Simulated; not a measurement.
The rubidium ion Rb+, configuration [Kr]. Calculated with a radial shooting solver on a logarithmic mesh with Libxc functionals: scalar-relativistic Kohn-Sham, PBE, spin-polarised, spherical densities, finite nucleus; Fermi nuclear charge, rms radius 4.2036 fm.

Unscreened Slater integrals over Kohn-Sham orbitals (cm^-1). They are taken over the spin-up orbitals.

F0(4p,4p): 115660
F2(4p,4p): 60281
F0(4p,4s): 124540
G1(4p,4s): 82769
F0(4p,3d): 151320
F2(4p,3d): 31309
G1(4p,3d): 10129
G3(4p,3d): 9472.8
F0(4p,3p): 151470
F2(4p,3p): 30723
G0(4p,3p): 7511.2
G2(4p,3p): 8771.9
F0(4s,4s): 136040
F0(4s,3d): 174000
G2(4s,3d): 14273
F0(4s,3p): 174230
G1(4s,3p): 12110
F0(3d,3d): 382420
F2(3d,3d): 184790
F4(3d,3d): 116620
F0(3d,3p): 379950
F2(3d,3p): 182980
G1(3d,3p): 219070
G3(3d,3p): 136870
F0(3p,3p): 381680
F2(3p,3p): 191700

Run time: the run behind this needed 0.16 s of wall time on one thread (processor not recorded).
